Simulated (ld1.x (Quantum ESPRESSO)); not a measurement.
## Sr (Z = 38): TM pseudisation with PBE, scalar-relativistic reference atom.

Input for ld1.x (Quantum ESPRESSO) 7.5:

```
&input
   title='Sr', zed=38., rel=1, dft='PBE', iswitch=3,
   config='[Kr] 4d0 5s1.5 5p0',
   nld=3, rlderiv=4.25, eminld=-2.0, emaxld=5.0, deld=0.02
 /
 &inputp
   pseudotype=2, tm=.true., lloc=0,
   nlcc=.true., new_core_ps=.true.,
   file_pseudopw='Sr.UPF', file_wfcaegen='ae.wfc', file_wfcncgen='nc.wfc', file_beta='beta', file_chi='chi'
 /
3
5P  2  1   0.00   0.00  3.90  3.90  0.0
4D  3  2   0.00   0.00  3.05  3.05  0.0
5S  1  0   1.50   0.00  3.70  3.70  0.0
 &test
   configts(1)='4d0 5s1.5 5p0'
 /
```

Command:

```bash
ld1.x < Sr.in > Sr.out
```

Resulting log (shortened: banner, matrices, multipoles, cross overlaps and the repeated all-electron block are left out):

```
Program LD1 v.7.5
     --------------------------- All-electron run ----------------------------

     Sr
     scalar relativistic calculation

     atomic number is 38.00
     dft =PBE   lsd =0 sic =0 latt =0  beta=0.20 tr2=1.0E-14
     Exchange-correlation= PBE
                           (   1   4   3   4   0   0   0)
     mesh =1221 r(mesh) = 100.72700 a.u. xmin = -7.00 dx = 0.01250
     1 Ry =  13.60569312 eV, c = 137.03599908

     n l     nl                  e(Ry)          e(Ha)          e(eV)
     1 0     1S 1( 2.00)     -1171.6024      -585.8012    -15940.4625
     2 0     2S 1( 2.00)      -158.8356       -79.4178     -2161.0680
     2 1     2P 1( 6.00)      -141.1565       -70.5782     -1920.5319
     3 0     3S 1( 2.00)       -24.7554       -12.3777      -336.8145
     3 1     3P 1( 6.00)       -19.0500        -9.5250      -259.1883
     4 0     4S 1( 2.00)        -3.2270        -1.6135       -43.9049
     4 1     4P 1( 6.00)        -1.8971        -0.9486       -25.8118
     3 2     3D 1(10.00)        -9.6320        -4.8160      -131.0496
     4 2     4D 1( 0.00)        -0.2860        -0.1430        -3.8906
     5 0     5S 1( 1.50)        -0.4307        -0.2154        -5.8601
     5 1     5P 1( 0.00)        -0.2405        -0.1203        -3.2722

     final scf error:  4.5E-15 reached in  28 iterations

     Etot =   -6358.818329 Ry,   -3179.409165 Ha,  -86516.130813 eV

     Ekin =    6520.895737 Ry,    3260.447869 Ha,   88721.306286 eV
     Encl =  -15305.800354 Ry,   -7652.900177 Ha, -208246.022617 eV
     Eh   =    2635.789387 Ry,    1317.894693 Ha,   35861.741534 eV
     Exc  =    -209.703099 Ry,    -104.851550 Ha,   -2853.156017 eV

     normalization and overlap integrals

     s(1S/1S) =  1.000000  <r> =   0.0392  <r2> =    0.0021  r(max) =   0.0257
     s(2S/2S) =  1.000000  <r> =   0.1725  <r2> =    0.0351  r(max) =   0.1459
     s(2P/2P) =  1.000000  <r> =   0.1504  <r2> =    0.0277  r(max) =   0.1165
     s(3S/3S) =  1.000000  <r> =   0.4920  <r2> =    0.2779  r(max) =   0.4382
     s(3P/3P) =  1.000000  <r> =   0.4985  <r2> =    0.2901  r(max) =   0.4328
     s(4S/4S) =  1.000000  <r> =   1.3564  <r2> =    2.0915  r(max) =   1.1911
     s(4P/4P) =  1.000000  <r> =   1.5648  <r2> =    2.8225  r(max) =   1.3330
     s(3D/3D) =  1.000000  <r> =   0.4983  <r2> =    0.3027  r(max) =   0.3772
     s(4D/4D) =  1.000000  <r> =   3.0729  <r2> =   11.8333  r(max) =   2.0389
     s(5S/5S) =  1.000000  <r> =   4.0968  <r2> =   19.0014  r(max) =   3.5784
     s(5P/5P) =  1.000000  <r> =   5.2872  <r2> =   31.7379  r(max) =   4.5377

     ------------------------ End of All-electron run ------------------------

     --------------------- Generating NC pseudopotential ---------------------

      Generating local pot.: lloc=0, matching radius rcloc =   3.7000

      Computing core charge for nlcc:

       r > 2.72 : true rho core
      Core charge pseudized with two Bessel functions
      Integrated core pseudo-charge :   6.09

      Wfc   5P  rcut= 3.906  Using Troullier-Martins method

      Wfc   4D  rcut= 3.042  Using Troullier-Martins method

     ------------------- End of pseudopotential generation -------------------

     Computing logarithmic derivative in   4.23627
     Computing logarithmic derivative in   4.23627
     Computing the partial wave expansion
       no projector for channel:   0
     R is outside the sphere for l=    1 j= 0.00
     R is outside the sphere for l=    2 j= 0.00

     ---------------------- Testing the pseudopotential ----------------------

     Sr
     scalar relativistic calculation

     atomic number is 38.00   valence charge is  2.00
     dft =PBE   lsd =0 sic =0 latt =0  beta=0.20 tr2=1.0E-14
     mesh =1221 r(mesh) = 100.72700 xmin = -7.00 dx = 0.01250

     n l     nl             e AE (Ry)        e PS (Ry)    De AE-PS (Ry)
     3 2     4D   1( 0.00)       -0.28596       -0.28596       -0.00000
     1 0     5S   1( 1.50)       -0.43071       -0.43071        0.00000
     2 1     5P   1( 0.00)       -0.24050       -0.24050       -0.00000

     eps = 2.7E-15  iter =  9

     Etot =   -6358.818329 Ry,   -3179.409165 Ha,  -86516.130813 eV
     Etotps =    -6.243882 Ry,      -3.121941 Ha,     -84.952340 eV

     Ekin =       0.243003 Ry,       0.121501 Ha,       3.306219 eV
     Encl =      -1.334830 Ry,      -0.667415 Ha,     -18.161290 eV
     Ehrt =       0.493344 Ry,       0.246672 Ha,       6.712281 eV
     Ecxc =      -5.645398 Ry,      -2.822699 Ha,     -76.809550 eV
     (Ecc =      -5.171347 Ry,      -2.585674 Ha,     -70.359762 eV)

     ---------------------- End of pseudopotential test ----------------------
```

Generation and configuration tests took about 1.9 s on one core of a shared server CPU.

Transferability test of the new file with ld1.x, input:

```
&input
   title='Sr', zed=38., rel=1, dft='PBE', iswitch=2,
   config='[Kr] 4d0 5s1.5 5p0'
 /
 &test
   file_pseudo='Sr.UPF', nconf=8,
   configts(1)='4d0 5s1.5 5p0',
   configts(2)='4d0 5s2 5p0',
   configts(3)='4d0 5s1 5p0',
   configts(4)='4d0 5s1 5p1',
   configts(5)='4d0.5 5s1.5 5p0',
   configts(6)='4d0 5s0 5p1',
   configts(7)='4d0 5s0 5p2',
   configts(8)='4d1 5s1 5p0'
 /
```

```bash
ld1.x < Sr.test.in > Sr.test.out
```

Pseudopotential blocks of its output, shortened (energy terms left out):

```
     ---------------------- Testing the pseudopotential ----------------------

     n l     nl             e AE (Ry)        e PS (Ry)    De AE-PS (Ry)
     3 2     4D   1( 0.00)       -0.28596       -0.28596       -0.00000
     1 0     5S   1( 1.50)       -0.43071       -0.43071        0.00000
     2 1     5P   1( 0.00)       -0.24050       -0.24050       -0.00000

     eps = 2.7E-15  iter =  9

     Etot =   -6358.818329 Ry,   -3179.409165 Ha,  -86516.130813 eV
     Etotps =    -6.243882 Ry,      -3.121941 Ha,     -84.952340 eV

     ---------------------- End of pseudopotential test ----------------------

          ---------------------- Testing the pseudopotential ----------------------

     n l     nl             e AE (Ry)        e PS (Ry)    De AE-PS (Ry)
     3 2     4D   1( 0.00)       -0.09418       -0.09393       -0.00025
     1 0     5S   1( 2.00)       -0.25916       -0.25918        0.00002
     2 1     5P   1( 0.00)       -0.09440       -0.09465        0.00026

     eps = 5.5E-16  iter =  9

     Etot =   -6358.990249 Ry,   -3179.495124 Ha,  -86518.469900 eV
     Etotps =    -6.415805 Ry,      -3.207902 Ha,     -87.291469 eV
     dEtot_ae =      -0.171920 Ry
     dEtot_ps =      -0.171923 Ry,   Delta E=       0.000003 Ry

     ---------------------- End of pseudopotential test ----------------------

          ---------------------- Testing the pseudopotential ----------------------

     n l     nl             e AE (Ry)        e PS (Ry)    De AE-PS (Ry)
     3 2     4D   1( 0.00)       -0.49904       -0.50007        0.00103
     1 0     5S   1( 1.00)       -0.61357       -0.61407        0.00050
     2 1     5P   1( 0.00)       -0.39857       -0.39856       -0.00001

     eps = 2.1E-16  iter =  9

     Etot =   -6358.557701 Ry,   -3179.278851 Ha,  -86512.584789 eV
     Etotps =    -5.983144 Ry,      -2.991572 Ha,     -81.404818 eV
     dEtot_ae =       0.260628 Ry
     dEtot_ps =       0.260738 Ry,   Delta E=      -0.000110 Ry

     ---------------------- End of pseudopotential test ----------------------

          ---------------------- Testing the pseudopotential ----------------------

     n l     nl             e AE (Ry)        e PS (Ry)    De AE-PS (Ry)
     3 2     4D   1( 0.00)       -0.15954       -0.16219        0.00266
     1 0     5S   1( 1.00)       -0.30726       -0.30793        0.00067
     2 1     5P   1( 1.00)       -0.13417       -0.13405       -0.00012

     eps = 2.2E-15  iter =  9

     Etot =   -6358.821266 Ry,   -3179.410633 Ha,  -86516.170764 eV
     Etotps =    -6.246574 Ry,      -3.123287 Ha,     -84.988967 eV
     dEtot_ae =      -0.002936 Ry
     dEtot_ps =      -0.002692 Ry,   Delta E=      -0.000244 Ry

     ---------------------- End of pseudopotential test ----------------------

          ---------------------- Testing the pseudopotential ----------------------

     n l     nl             e AE (Ry)        e PS (Ry)    De AE-PS (Ry)
     3 2     4D   1( 0.50)       -0.07617       -0.07379       -0.00238
     1 0     5S   1( 1.50)       -0.24765       -0.24828        0.00063
     2 1     5P   1( 0.00)       -0.09002       -0.09140        0.00138

     eps = 9.2E-16  iter = 12

     Etot =   -6358.906033 Ry,   -3179.453017 Ha,  -86517.324087 eV
     Etotps =    -6.330637 Ry,      -3.165318 Ha,     -86.132701 eV
     dEtot_ae =      -0.087704 Ry
     dEtot_ps =      -0.086755 Ry,   Delta E=      -0.000949 Ry

     ---------------------- End of pseudopotential test ----------------------

          ---------------------- Testing the pseudopotential ----------------------

     n l     nl             e AE (Ry)        e PS (Ry)    De AE-PS (Ry)
     3 2     4D   1( 0.00)       -0.56456       -0.57109        0.00654  !
     1 0     5S   1( 0.00)       -0.66104       -0.66335        0.00230
     2 1     5P   1( 1.00)       -0.44458       -0.44447       -0.00011

     eps = 1.9E-17  iter = 10

     Etot =   -6358.341830 Ry,   -3179.170915 Ha,  -86509.647715 eV
     Etotps =    -5.765822 Ry,      -2.882911 Ha,     -78.448009 eV
     dEtot_ae =       0.476499 Ry
     dEtot_ps =       0.478059 Ry,   Delta E=      -0.001561 Ry

     ---------------------- End of pseudopotential test ----------------------

          ---------------------- Testing the pseudopotential ----------------------

     n l     nl             e AE (Ry)        e PS (Ry)    De AE-PS (Ry)
     3 2     4D   1( 0.00)       -0.21958       -0.22671        0.00713  !
     1 0     5S   1( 0.00)       -0.34784       -0.34984        0.00200
     2 1     5P   1( 2.00)       -0.16686       -0.16676       -0.00010

     eps = 3.3E-15  iter = 11

     Etot =   -6358.644305 Ry,   -3179.322153 Ha,  -86513.763095 eV
     Etotps =    -6.068178 Ry,      -3.034089 Ha,     -82.561764 eV
     dEtot_ae =       0.174024 Ry
     dEtot_ps =       0.175704 Ry,   Delta E=      -0.001680 Ry

     ---------------------- End of pseudopotential test ----------------------

          ---------------------- Testing the pseudopotential ----------------------

     n l     nl             e AE (Ry)        e PS (Ry)    De AE-PS (Ry)
     3 2     4D   1( 1.00)       -0.06696       -0.06493       -0.00203
     1 0     5S   1( 1.00)       -0.24182       -0.24425        0.00243
     2 1     5P   1( 0.00)       -0.08957       -0.09268        0.00312

     eps = 1.2E-15  iter = 16

     Etot =   -6358.819402 Ry,   -3179.409701 Ha,  -86516.145411 eV
     Etotps =    -6.242049 Ry,      -3.121025 Ha,     -84.927405 eV
     dEtot_ae =      -0.001073 Ry
     dEtot_ps =       0.001833 Ry,   Delta E=      -0.002906 Ry

     ---------------------- End of pseudopotential test ----------------------
```
